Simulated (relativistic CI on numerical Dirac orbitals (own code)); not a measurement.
Ds XV: computed level list

Method of calculation: Dirac-Coulomb-Breit CI, separate exchange-only KLI orbitals for each configuration, a model potential for QED, unscaled Slater integrals (own radial code, finite nucleus).

Configurations in the expansion (outside the closed core [Xe] 4f14 5d10): 5f10 6s2 6p6, 5f12 6s2 6p4, 5f11 6s2 6p5, 5f12 6p6, 5f11 6s 6p6, 5f12 6s 6p5, 5f11 6s2 6p4 7s, 5f11 6s 6p5 7s, 5f11 6p6 7s. Levels of other configurations are missing.

| No. | Configuration | Term | J | E (eV) | % | Lifetime (s) |
| --- | --- | --- | --- | --- | --- | --- |
| 1 | 5f12(3H) 6p4(3P) | 5I | 8 | 0.0000 | 68 |  |
| 2 | 5f12(3H) 6p4(1D) | 3I | 7 | 0.5164 | 50 | 4.99e+00 |
| 3 | 5f12(1G) 6p4(3P) | 3H | 6 | 0.5937 | 47 | 3.49e+03 |
| 4 | 5f12(3H) 6p4(1D) | 3F | 4 | 1.0854 | 32 |  |
| 5 | 5f12(3H) 6p4(1D) | 3H | 6 | 1.2141 | 44 | 1.48e+00 |
| 6 | 5f12(3H) 6p4(3P) | 3G | 5 | 1.7701 | 48 | 1.49e+00 |
| 7 | 5f12(3F) 6p4(3P) | 3D | 3 | 1.9392 | 29 | 8.29e-01 |
| 8 | 5f12(3H) 6p4(1D) | 3F | 4 | 2.1564 | 44 | 1.74e+00 |
| 9 | 5f12(3H) 6p4(1D) | 3G | 5 | 2.4492 | 45 | 6.06e-02 |
| 10 | 5f12(1G) 6p4(3P) | 3F | 2 | 2.6291 | 27 | 9.93e-01 |
| 11 | 5f12(1D) 6p4(3P) | 3F | 4 | 3.6291 | 39 | 2.65e-01 |
| 12 | 5f12(1D) 6p4(3P) | 3D | 2 | 3.7261 | 31 | 5.96e+00 |
| 13 | 5f12(1D) 6p4(3P) | 3P | 0 | 4.1644 | 56 |  |
| 14 | 5f12(1D) 6p4(3P) | 3D | 3 | 4.5089 | 35 | 4.24e-02 |
| 15 | 5f12(1D) 6p4(3P) | 3P | 1 | 4.6000 | 33 | 2.53e-01 |
| 16 | 5f12(3H) 6p4(1S) | 3H | 6 | 5.0569 | 73 | 1.64e-02 |
| 17 | 5f12(3H) 6p4(1D) | 3H | 5 | 5.7978 | 27 | 7.42e-04 |
| 18 | 5f12(3F) 6p4(1S) | 3F | 4 | 5.9513 | 44 | 2.32e-02 |
| 19 | 5f12(3H) 6p4(3P) | 5I | 7 | 6.1959 | 38 | 3.20e-04 |
| 20 | 5f12(3H) 6p4(3P) | 5H | 6 | 6.2824 | 30 | 4.19e-04 |
| 21 | 5f12(3H) 6p4(3P) | 3G | 3 | 6.3794 | 39 | 6.85e-04 |
| 22 | 5f12(3H) 6p4(3P) | 5G | 4 | 6.5194 | 27 | 8.39e-04 |
| 23 | 5f12(3F) 6p4(3P) | 1D | 2 | 6.9545 | 31 | 6.05e-03 |
| 24 | 5f12(3F) 6p4(1D) | 3H | 5 | 7.1143 | 34 | 4.31e-04 |
| 25 | 5f12 6s2 6p4 | 3F | 3 | 7.1693 | 22 | 9.27e-04 |
| 26 | 5f12(1G) 6p4(3P) | 3F | 2 | 7.2514 | 25 | 1.46e-03 |
| 27 | 5f12(1G) 6p4(3P) | 3H | 6 | 7.3292 | 38 | 7.94e-04 |
| 28 | 5f12(3F) 6p4(1D) | 3G | 4 | 7.3307 | 21 | 7.85e-04 |
| 29 | 5f12(3F) 6p4(1D) | 3P | 1 | 7.3654 | 36 | 9.47e-04 |
| 30 | 5f12(1G) 6p4(3P) | 3G | 5 | 7.9780 | 30 | 6.95e-04 |
| 31 | 5f12(3F) 6p4(3P) | 1F | 3 | 7.9947 | 24 | 5.75e-04 |
| 32 | 5f12(3F) 6p4(1D) | 3G | 4 | 8.1464 | 23 | 5.35e-04 |
| 33 | 5f12(3F) 6p4(3P) | 3F | 2 | 8.1500 | 21 | 7.35e-04 |
| 34 | 5f12(3P) 6p4(3P) | 5D | 4 | 9.1574 | 26 | 6.12e-04 |
| 35 | 5f12(3P) 6p4(3P) | 3P | 2 | 9.3186 | 35 | 8.64e-04 |
| 36 | 5f12(1I) 6p4(1D) | 1I | 6 | 9.6368 | 35 | 8.24e-04 |
| 37 | 5f12(1D) 6p4(1S) | 1D | 2 | 9.8177 | 25 | 2.17e-03 |
| 38 | 5f12(3F) 6p4(3P) | 3D | 1 | 9.8802 | 37 | 5.32e-04 |
| 39 | 5f12(3P) 6p4(3P) | 5P | 3 | 9.9469 | 37 | 1.02e-03 |
| 40 | 5f12(3F) 6p4(1S) | 3F | 3 | 10.2162 | 37 | 5.60e-04 |
| 41 | 5f12(1I) 6p4(3P) | 3K | 8 | 10.3748 | 69 | 1.16e-03 |
| 42 | 5f12(1I) 6p4(3P) | 3I | 7 | 10.5153 | 35 | 1.55e-03 |
| 43 | 5f12(1I) 6p4(3P) | 3H | 4 | 10.6568 | 55 | 1.13e-03 |
| 44 | 5f12(3H) 6p4(1S) | 3H | 5 | 10.6655 | 53 | 5.00e-04 |
| 45 | 5f12(3P) 6p4(1D) | 3P | 0 | 11.2717 | 48 | 4.75e-04 |
| 46 | 5f12(3P) 6p4(3P) | 1D | 2 | 11.3277 | 24 | 6.46e-04 |
| 47 | 5f12(1I) 6p4(3P) | 3H | 5 | 11.4268 | 41 | 7.07e-04 |
| 48 | 5f12(3H) 6p4(3P) | 5G | 2 | 11.7613 | 43 | 4.18e-04 |
| 49 | 5f12(1I) 6p4(3P) | 3H | 4 | 11.9280 | 33 | 9.74e-04 |
| 50 | 5f12(3P) 6p4(3P) | 3P | 1 | 12.0383 | 36 | 6.49e-04 |
| 51 | 5f12(3P) 6p4(1S) | 3P | 0 | 12.6409 | 75 | 7.08e-04 |
| 52 | 5f12(3H) 6p4(1D) | 3H | 4 | 12.6768 | 24 | 3.04e-04 |
| 53 | 5f12(1G) 6p4(3P) | 3F | 3 | 12.7304 | 26 | 4.02e-04 |
| 54 | 5f12(3F) 6p4(1S) | 3F | 3 | 12.9306 | 40 | 3.80e-04 |
| 55 | 5f12(3H) 6p4(1D) | 3I | 5 | 12.9906 | 32 | 2.57e-04 |
| 56 | 5f12 6s2 6p4 | 1I | 6 | 13.2017 | 24 | 2.23e-04 |
| 57 | 5f12 6s2 6p4 | 3P | 0 | 14.2238 | 46 | 5.00e-04 |
| 58 | 5f12(3P) 6p4(3P) | 3D | 2 | 15.0104 | 31 | 4.73e-04 |
| 59 | 5f12(3H) 6p4(1S) | 3H | 4 | 15.0215 | 32 | 2.23e-04 |
| 60 | 5f12(1D) 6p4(3P) | 3D | 3 | 15.0554 | 34 | 2.67e-04 |
| 61 | 5f12(3F) 6p4(1S) | 3F | 2 | 15.2394 | 26 | 2.60e-04 |
| 62 | 5f12(1D) 6p4(3P) | 3P | 1 | 15.3173 | 35 | 2.59e-04 |
| 63 | 5f12(1I) 6p4(1S) | 1I | 6 | 15.9512 | 52 | 7.85e-04 |
| 64 | 5f12(3P) 6p4(1S) | 3P | 1 | 16.5770 | 55 | 5.59e-04 |
| 65 | 5f12(3H) 6p4(1S) | 3H | 4 | 17.5288 | 42 | 2.50e-04 |
| 66 | 5f12(1S) 6p4(3P) | 3P | 2 | 18.7703 | 32 | 1.96e-04 |
| 67 | 5f12(1S) 6p4(3P) | 3P | 2 | 22.1457 | 41 | 1.30e-04 |
| 68 | 5f12(1S) 6p4(3P) | 3P | 0 | 25.8784 | 47 | 1.06e-04 |
| 69 | 5f11(4I°) 6p5 | 5K | 9 | 31.6881 | 87 | 9.88e-05 |
| 70 | 5f11(4I°) 6p5 | 5I | 8 | 31.9786 | 57 | 4.05e-05 |

Energies count from the lowest computed level; lifetimes are radiative, by E1, M1, E2, M2 decay to levels of this space only; some are left blank where a channel outside the calculation adds to the decay or the decay crosses a small, uncertain gap. Percentages are summed over parent terms; the parents shown are those of the largest component, closed shells are left out there.

The mean weight of the leading LS term, summed over parents, in these 70 levels is 39 %, and that of the leading jj configuration (from the same eigenvectors) 89 %, so jj coupling describes them better and the LS labels are nominal.

At this charge transitions that keep the count of f electrons are usually good to a few per cent. Terms inside the open d or f shell come out 10 to 20 % too wide with unscaled integrals. Levels and lines within the n = 5 or 6 shells can be off by up to 10 % or somewhat more, and those that change n by about 2 %, since core polarisation is missing. Levels that differ in their count of f electrons can be misplaced by several ten thousand cm⁻¹, since the correlation energy of f electrons is missing or only estimated; rates across such gaps can be off by orders of magnitude. The computed lowest level isn't the tabulated ground level, which NIST ASD gives as 5f10 5I8; for such ions that label comes from theory and may be the wrong one.

LS names give the leading component of a level, which can be under half, so a name can repeat, a term be missing and a line seem to break the LS rules.

Time and hardware: the run behind this needed 2.4 s of wall time on one thread (processor not recorded).
